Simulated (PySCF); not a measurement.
The aim was a calculation of CH3NO3Si, singlet, geometry from GFN2-xTB with CASSCF(6,7)/6-31G (PySCF).

Here is a job for PySCF.
```python
from pyscf import gto, scf, mcscf
import numpy

mol = gto.M(
    atom='''
Si   -0.87240692    0.00251360    0.37249256
O    -1.52664318   -1.17282029   -0.51211585
O    -1.61405972    1.39029749   -0.01220672
N     0.80505753    0.23924421    0.00157235
C     1.92553368   -0.14633222   -0.06559990
O     3.04362728   -0.42454028   -0.16421233
H    -1.00538507   -0.41160305    1.75295255
H    -1.91763982   -0.99250531   -1.36375936
H    -1.27527806    2.22870656    0.28678319
''',
    basis='6-31g',
    verbose=4,
)

mf = scf.RHF(mol)
mf.kernel()
mc = mcscf.CASSCF(mf, 7, 7)
mc.fix_spin_(ss=0.0)
mc.kernel()
occ = numpy.linalg.eigvalsh(mc.fcisolver.make_rdm1(mc.ci, mc.ncas, mc.nelecas))[::-1]
ss = mc.fcisolver.spin_square(mc.ci, mc.ncas, mc.nelecas)[0]
print('natural occupations', occ.round(4), ' <S^2>', round(ss, 4))
```

Output, abridged:

```
diis_start_cycle = 1
diis_space = 8
diis_damp = 0
SCF conv_tol = 1e-09
SCF conv_tol_grad = None
SCF max_cycles = 50
direct_scf = True
direct_scf_tol = 1e-13
Set gradient conv threshold to 3.16228e-05
Initial guess from minao.
init E= -608.798778319685
  HOMO = -0.340450029423927  LUMO = 0.0866954757856719  gap/eV = 11.62322
cycle= 1 E= -607.323037094425  delta_E= 1.48  |g|= 0.849  |ddm|= 3.14
  HOMO = -0.438977363741414  LUMO = 0.122688891271311  gap/eV = 15.28372
cycle= 2 E= -607.420391308811  delta_E= -0.0974  |g|= 0.589  |ddm|= 1.13
  HOMO = -0.455976888278181  LUMO = 0.140709801902704  gap/eV = 16.23667
cycle= 3 E= -607.484539091124  delta_E= -0.0641  |g|= 0.0928  |ddm|= 0.464
  HOMO = -0.453108018994205  LUMO = 0.144788199184657  gap/eV = 16.26958
cycle= 4 E= -607.486275608184  delta_E= -0.00174  |g|= 0.0399  |ddm|= 0.105
  HOMO = -0.450253091010633  LUMO = 0.14763161012669  gap/eV = 16.26927
cycle= 5 E= -607.486646556999  delta_E= -0.000371  |g|= 0.0048  |ddm|= 0.0412
  HOMO = -0.451797892836626  LUMO = 0.1468484089355  gap/eV = 16.29000
cycle= 6 E= -607.486656336516  delta_E= -9.78e-06  |g|= 0.00136  |ddm|= 0.00922
  HOMO = -0.451486270618542  LUMO = 0.146850401503164  gap/eV = 16.28157
cycle= 7 E= -607.486657421609  delta_E= -1.09e-06  |g|= 0.000496  |ddm|= 0.00343
  HOMO = -0.451506512411104  LUMO = 0.146876003055374  gap/eV = 16.28282
cycle= 8 E= -607.486657557322  delta_E= -1.36e-07  |g|= 0.000202  |ddm|= 0.00107
  HOMO = -0.451499281912549  LUMO = 0.146880456658088  gap/eV = 16.28274
cycle= 9 E= -607.486657587381  delta_E= -3.01e-08  |g|= 8.43e-05  |ddm|= 0.000435
  HOMO = -0.451499975403843  LUMO = 0.146880809621099  gap/eV = 16.28277
cycle= 10 E= -607.486657596353  delta_E= -8.97e-09  |g|= 3.19e-05  |ddm|= 0.00028
  HOMO = -0.451500154800316  LUMO = 0.14688243006572  gap/eV = 16.28282
cycle= 11 E= -607.486657597942  delta_E= -1.59e-09  |g|= 8.16e-06  |ddm|= 0.000128
  HOMO = -0.45150074221467  LUMO = 0.146882139295666  gap/eV = 16.28283
cycle= 12 E= -607.486657598026  delta_E= -8.46e-11  |g|= 2.72e-06  |ddm|= 3.11e-05
  HOMO = -0.451500666480221  LUMO = 0.146882255891208  gap/eV = 16.28283
Extra cycle  E= -607.486657598031  delta_E= -5.12e-12  |g|= 1.75e-06  |ddm|= 4.24e-06
converged SCF energy = -607.486657598031
Traceback (most recent call last):
  File "input.py", line 24, in <module>
  File "site-packages/pyscf/mcscf/mc1step.py", line 870, in kernel
  File "site-packages/pyscf/mcscf/casci.py", line 875, in check_sanity
  File "site-packages/pyscf/mcscf/casci.py", line 825, in ncore
AssertionError
```

Q: Diagnose this run.

A: The active electrons leave an odd number for the core. The run stops with an error: `AssertionError`. Mend: 6 active electrons.
```diff
 mf.kernel()
-mc = mcscf.CASSCF(mf, 7, 7)
+mc = mcscf.CASSCF(mf, 7, 6)
 mc.fix_spin_(ss=0.0)
```
The mended run converges to -607.60270 Eh.
